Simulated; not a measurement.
A structure relaxed at PBE0-D4/def2-TZVP, charge 0, multiplicity 1:

```tsv
atom	x (Å)	y (Å)	z (Å)
C1	-0.3905	0.9876	-1.5773
O2	-0.1578	-0.1768	-0.8064
C3	0.0521	0.0640	0.5161
F4	-1.0881	0.5207	1.1316
C5	0.4774	-1.2455	1.1651
F6	0.8396	-1.0040	2.4454
F7	-0.5413	-2.1229	1.1742
H8	0.4306	1.7040	-1.4547
H9	-0.4402	0.6702	-2.6170
H10	-1.3324	1.4636	-1.2955
H11	0.8256	0.8287	0.6856
H12	1.3250	-1.6895	0.6330
```

(1) Give its formula and SMILES.

(2) Summarise the bond lengths by kind.

Answers

(1) C3H5F3O, `COC(F)C(F)F`.

(2) 2 × C–O 1.361 to 1.416 Å; 5 × C–H 1.088 to 1.101 Å; 3 × C–F 1.345 to 1.374 Å; 1 × C–C 1.522 Å.

Computed with an electronic-structure code.

Wall time of a run on this molecule: PBE0-D4/def2-TZVP vibrational analysis, 2.2 min. It ran on 8 threads of Arm Neoverse V2. Shared host; development build.
